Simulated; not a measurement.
Polarisability of neutral thorium, [Rn] 6d2 7s2, at imaginary frequency. Method: scalar-relativistic Kohn-Sham, LDA (Slater exchange, VWN5 correlation), spin-polarised, spherical densities, finite nucleus; open shells are filled with parallel spins first (spin-orbit coupling, left out, can overturn this in heavy ions); Fermi nuclear charge, rms radius 5.7848 fm; computed with a radial shooting solver on a logarithmic mesh with Libxc functionals. Response by self-consistent Sternheimer equations with the Hartree and adiabatic LDA kernel, the relativistic mass of each level held fixed and spin-orbit coupling left out.

w (hartree),alpha1(iw) (bohr^3)
0.00266,142.8
0.0143,141.5
0.0360,134.4
0.0697,116.6
0.118,89.61
0.186,61.95
0.280,40.25
0.413,25.51
0.605,15.97
0.892,9.755
1.35,5.638
2.12,2.989
3.59,1.394
6.94,0.5078
17.5,0.1137

Static values: alpha1 = 142.9 bohr^3 (21.17 angstrom^3; uncoupled 197.3). C6 = 2565, triple-dipole C9 = 256200 atomic units. One-pole (London) frequency 4 C6 / (3 alpha1^2) = 0.168 hartree, against 0.130 for minus the highest occupied eigenvalue. Recommended static value: 217 bohr^3 (Schwerdtfeger and Nagle, 2023 table).

The calculation behind this needed 2 s of wall time on one thread (processor not recorded).
